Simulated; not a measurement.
```yaml
crystal:
  periodic: [false, false, false]
  atoms:
    - {symbol: C, position_ang: [-4.319628, 0.716602, 0.925754]}
    - {symbol: O, position_ang: [-3.563920, 0.378808, -0.256104]}
    - {symbol: C, position_ang: [-2.318542, -0.047213, -0.199476]}
    - {symbol: C, position_ang: [-1.572747, -0.214951, 1.011917]}
    - {symbol: C, position_ang: [-0.272297, -0.678072, 0.932112]}
    - {symbol: C, position_ang: [0.307792, -0.990951, -0.334824]}
    - {symbol: C, position_ang: [1.736328, -1.492575, -0.399955]}
    - {symbol: F, position_ang: [1.893534, -2.341686, -1.443869]}
    - {symbol: F, position_ang: [2.067430, -2.133461, 0.748801]}
    - {symbol: C, position_ang: [2.719014, -0.287618, -0.595076]}
    - {symbol: F, position_ang: [3.992859, -0.729471, -0.620437]}
    - {symbol: F, position_ang: [2.462421, 0.269392, -1.820787]}
    - {symbol: O, position_ang: [2.482670, 0.587121, 0.418752]}
    - {symbol: C, position_ang: [3.362425, 1.729922, 0.498165]}
    - {symbol: C, position_ang: [-0.425834, -0.811907, -1.537562]}
    - {symbol: C, position_ang: [-1.725827, -0.347035, -1.478739]}
    - {symbol: H, position_ang: [-3.830965, 1.554080, 1.463218]}
    - {symbol: H, position_ang: [-4.410643, -0.169859, 1.585145]}
    - {symbol: H, position_ang: [-5.313489, 1.025291, 0.560720]}
    - {symbol: H, position_ang: [-2.021910, 0.014806, 1.987310]}
    - {symbol: H, position_ang: [0.329499, -0.821257, 1.840264]}
    - {symbol: H, position_ang: [4.400178, 1.400177, 0.708563]}
    - {symbol: H, position_ang: [3.334710, 2.305296, -0.449519]}
    - {symbol: H, position_ang: [2.986149, 2.343414, 1.335146]}
    - {symbol: H, position_ang: [0.042519, -1.056403, -2.501090]}
    - {symbol: H, position_ang: [-2.341726, -0.202439, -2.378446]}
basis:
  gaussian: {orbitals: def2-TZVP, initial_orbitals: start.molden}
total_charge: 1
magnetization: {spin_polarized: true, initial_magnetization: 1}
hamiltonian: {xc: pbe0, dispersion: d4}
scf: {omitted_lower_state_checks: [starts]}
output: {orbitals: {seedname: orbitals}}
```

The file start.molden holds the orbitals of an earlier run on this structure, at another level or in another basis.

```sh
$ dft run in.yaml --threads 4 --pin off --events-out ev --progress --plain --max-ram 6963MiB
```

Does this run fit into the memory that it is given?

No. It has 556 basis functions, and the program plans for 10 GiB where 7 GiB are given.

The PBE0-D4/def2-TZVP single point behind this (26 atoms in its input) lasted 16 s of wall time on 4 threads of Arm Neoverse V2. The host was shared with other jobs. The program was a development build.
